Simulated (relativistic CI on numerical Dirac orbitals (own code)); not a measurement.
Slater and spin-orbit integrals, Md³⁹⁺

Method of calculation: Dirac-Coulomb-Breit CI, orbitals from a KLI potential per configuration, model QED (radiative potential, 1s self-energy scaled to tabulated hydrogen-like ionisation energies), unscaled Slater integrals (own radial code, finite nucleus).

Slater integrals F^k, G^k are unscaled and averaged over j, outside the closed core [Kr] 4d10; ζ comes from projecting the Hamiltonian with its Breit term on Σ l·s of the shell.

- 4f¹⁴5s5p: G^1(5s,5p) = 238730, ζ(5p) = 736180 cm⁻¹; <r>(5s) = 0.511, <r^2>(5s) = 0.2914, <r>(5p) = 0.5523, <r^2>(5p) = 0.342 (bohr units).
- 4f¹⁴5s5d: G^2(5s,5d) = 166080, ζ(5d) = 79766 cm⁻¹; <r>(5s) = 0.511, <r^2>(5s) = 0.2914, <r>(5d) = 0.5912, <r^2>(5d) = 0.3935 (bohr units).
- 4f¹⁴5s5f: G^3(5s,5f) = 127300, ζ(5f) = 14949 cm⁻¹; <r>(5s) = 0.5109, <r^2>(5s) = 0.2913, <r>(5f) = 0.614, <r^2>(5f) = 0.4281 (bohr units).

Averages of the first 10 configurations, taken without configuration mixing, which lowers the lowest level and can move excited configurations by several eV; other configurations of the list can lie among them:

| Configuration | Parity | States | Average energy above the lowest level (eV) |
| --- | --- | --- | --- |
| 4f¹⁴5s² | even | 1 | 1.1 |
| 4f¹⁴5s5p | odd | 12 | 174.9 |
| 4f¹⁴5s5d | even | 20 | 372.5 |
| 4f¹⁴5s5f | odd | 28 | 551.1 |
| 4f¹⁴5p5d | odd | 60 | 551.2 |
| 4f¹⁴5s5g | even | 36 | 707.7 |
| 4f¹³5s²5p | even | 84 | 439.5 |
| 4f¹³5s²5d | odd | 140 | 640.7 |
| 4f¹⁴5p² | even | 15 | 357.1 |
| 4f¹³5p³ | even | 280 | 804.3 |

Cost: the calculation behind this needed 2.4 s of wall time on one thread of AMD EPYC 9R45 (Zen 5). The host was shared, so the time is rough.
